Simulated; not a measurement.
Species: SnH2Cl2, charge 0, singlet. SnH2Cl2 (SMILES [Cl][SnH2][Cl]).
B3LYP-D3(BJ)/def2-TZVP minimum from the program:
```
Sn
H 1 1.6995
H 1 1.6995 2 118.62
Cl 1 2.3379 2 107.76 3 -122.65
Cl 1 2.3379 2 107.76 3 122.65
```

Total energies in def2-SVP, 20 correlated electrons, 19 frozen orbitals. UHF or UKS for unpaired electrons; spin-orbit terms are left out. Correlated methods leave the cores frozen (noble-gas shells, and filled d and f shells in the p block). Past Kr the def2 sets carry scalar-relativistic core potentials. Spin-orbit terms, left out, reach several kcal/mol for Br and I, and more for heavier atoms.

```tsv
method	program	energy (Eh)	minus CCSDT(Q) (mEh)
HF	unnamed code	-1133.29742	394.49
MP2	unnamed code	-1133.64381	48.11
CCSD	unnamed code	-1133.68264	9.28
CCSD(T)	unnamed code	-1133.69036	1.55
CCSDT(Q)	unnamed code	-1133.69192	0.00
```

Rough core times of the program's runs on a shared machine: CCSD(T) under 20 s, CCSDT(Q) 2 min.
